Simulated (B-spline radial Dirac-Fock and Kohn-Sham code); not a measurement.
Scattering functions of Th⁷⁵⁺

System: Th⁷⁵⁺, [Ne] 3s2 3p3.

Input file task.json (cfg lists n, l and occupation; rrms is the nuclear radius in fm):

```json
{"items": [{
  "Z": 90,
  "q": 75,
  "cfg": [[1, 0, 2], [2, 0, 2], [2, 1, 6], [3, 0, 2], [3, 1, 3]],
  "A": 232,
  "rrms": 5.7848,
  "do": ["scatter"],
  "s": [0.0, 0.04, 0.05, 0.06, 0.08, 0.1, 0.13, 0.16, 0.21, 0.27, 0.35, 0.45, 0.59, 0.76, 0.98, 1.26, 1.63, 2.11, 2.72, 3.51, 4.54, 5.86, 7.57],
  "pz": [0, 0.1, 0.14, 0.2, 0.28, 0.4, 0.56, 0.79, 1.1, 1.6, 2.2, 3.2, 4.5, 6.3, 8.9, 13.0, 18.0, 25.0, 35.0, 50.0, 71.0],
  "hv_scatter": [1000, 2000, 5000, 17479.3, 20000, 50000, 100000, 500000]
}]}
```

Run with: `python xray_run.py task.json out`

Model: Dirac-Fock densities. Program: a radial atomic solver. f₀ is the Fourier transform of the spherical electron density, S the Waller-Hartree incoherent function, and s = sin θ/λ. The electron scattering factor follows from the Mott-Bethe formula f_e = 0.023934 Å⁻¹·(Z − f₀)/s².

```
s (Å⁻¹)      f₀       S   f_e (Å)
      0  15.000   0.000         –
   0.04  14.998   0.002  1121.932
   0.05  14.997   0.003   718.046
   0.06  14.996   0.005   498.651
   0.08  14.993   0.009   280.502
    0.1  14.989   0.014   179.531
   0.13  14.982   0.023   106.242
   0.16  14.972   0.035    70.145
   0.21  14.952   0.060    40.730
   0.27  14.922   0.099    24.649
   0.35  14.869   0.165    14.679
   0.45  14.784   0.270     8.890
   0.59  14.632   0.457     5.182
   0.76  14.399   0.740     3.133
   0.98  14.024   1.183     1.893
   1.26  13.449   1.839     1.154
   1.63  12.569   2.786     0.698
   2.11  11.333   4.010     0.423
   2.72   9.803   5.383     0.259
   3.51   8.145   6.776     0.159
   4.54   6.629   8.128     0.097
   5.86   5.360   9.480     0.059
   7.57   4.100  10.871     0.036
```

f₀ starts at the number of electrons, 15, and has fallen to half at s ≈ 3.95 Å⁻¹. The sum of ⟨r²⟩ over the electrons is 0.1467 bohr². For an ion f_e diverges as s goes to zero, because of the net charge.

Values without a named source are computed, but for edge energies of neutral atoms, which are taken from tables.
